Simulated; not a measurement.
Coupled-cluster run, CH8OSi2, SMILES `[SiH3]CO[SiH3]`.

```yaml
crystal:
  periodic: [false, false, false]
  atoms:
    - {symbol: Si, position_ang: [-1.702052, 1.268803, 0.110631]}
    - {symbol: C, position_ang: [-0.098290, 0.353728, 0.512053]}
    - {symbol: O, position_ang: [0.235221, -0.488568, -0.581983]}
    - {symbol: Si, position_ang: [1.583574, -1.432377, -0.550279]}
    - {symbol: H, position_ang: [-1.521000, 2.096701, -1.108776]}
    - {symbol: H, position_ang: [-2.048344, 2.150439, 1.259027]}
    - {symbol: H, position_ang: [-2.799810, 0.293394, -0.109965]}
    - {symbol: H, position_ang: [0.704199, 1.079112, 0.707664]}
    - {symbol: H, position_ang: [-0.225724, -0.231850, 1.433645]}
    - {symbol: H, position_ang: [2.805469, -0.594223, -0.396007]}
    - {symbol: H, position_ang: [1.614889, -2.165745, -1.835974]}
    - {symbol: H, position_ang: [1.528768, -2.384514, 0.594166]}
basis:
  gaussian: {orbitals: def2-TZVPP}
correlation: {method: ccsd_t}
output: {orbitals: {seedname: orbitals}}
```

```sh
$ dft run in.yaml --threads 4 --pin off --events-out ev --progress --plain --max-ram 10444MiB
```

Output of the program, abridged:

```
Functional definition: HF
1477 factors; integrals over basis functions are off by at most 1.2e-3 eV
mean field evaluation 1: about -18917.8372 eV, gradient 3.4e1 eV
mean field evaluation 2: about -18918.1160 eV, gradient 3.4e1 eV
mean field evaluation 4: about -18921.1986 eV, gradient 4.5e0 eV
mean field evaluation 8: about -18921.2654 eV, gradient 2.1e-1 eV
mean field -18921.26562254 eV, -695.3436863339 hartree, gradient 2.3e-6 eV, S^2 0.000000; 0 other end points of the search recorded, 0 dependent functions left out
12 core orbitals not correlated: weight in the atoms' cores, before any rotation towards them, 1.000 or more for the frozen orbitals, at most 0.000 for the correlated occupied ones
reference -18921.26562254 eV, -695.3436863339 hartree; 13, 13 occupied and 233, 233 virtual orbitals, 1477 factors
second order -18.13291600 eV of doubles, -0.00000000 eV of singles
cycle   1  -18.98690640 eV  change   -8.5e-1 eV  update   9.9e-2
cycle   2  -19.54799194 eV  change   -5.6e-1 eV  update   3.0e-2
cycle   3  -19.65702192 eV  change   -1.1e-1 eV  update   1.4e-2
cycle   4  -19.64730418 eV  change    9.7e-3 eV  update   3.3e-3
cycle   5  -19.64686550 eV  change    4.4e-4 eV  update   1.4e-3
cycle   6  -19.64701680 eV  change   -1.5e-4 eV  update   3.8e-4
cycle   7  -19.64679542 eV  change    2.2e-4 eV  update   1.4e-4
cycle   8  -19.64679775 eV  change   -2.3e-6 eV  update   5.0e-5
cycle   9  -19.64681977 eV  change   -2.2e-5 eV  update   1.8e-5
perturbative correction -0.67673823 eV, -0.0248696712 hartree
Total energy: -18941.58918054 eV, -696.0905633144 hartree
```

Hardware: 4 threads of an Arm Neoverse V2 on a shared host. Wall time 100 s, peak host memory 5.6 GiB.

The correlation energy is -20.324 eV, 3.3 % of it from (T); the T1 diagnostic reads 0.0115.
